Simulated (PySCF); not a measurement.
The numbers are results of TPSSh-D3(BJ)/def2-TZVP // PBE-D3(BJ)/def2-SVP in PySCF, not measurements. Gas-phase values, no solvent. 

Reference species: [Ta(F)5] (neutral, multiplicity 1).

```json
{
  "coordination_number": "5",
  "HOMO": "-11.12 eV",
  "mean_distance_from_the_central_atom_to_its_bonded_neighbours": "1.881 Å",
  "LUMO": "-3.18 eV"
}
```

Changed species: [Ta(F)4(CH3)] (1 of 5 F replaced by CH3; the reference has 0 of 5 F replaced by CH3).

Task: Predict the effect on the coordination number, HOMO, mean distance from the central atom to its bonded neighbours and LUMO.

Result: the coordination number is nearly the same; the HOMO rises by 2.17 eV, to -8.95 eV; the mean distance from the central atom to its bonded neighbours goes up by 0.058 Å, to 1.939 Å; the LUMO rises by 0.20 eV, to -2.98 eV.
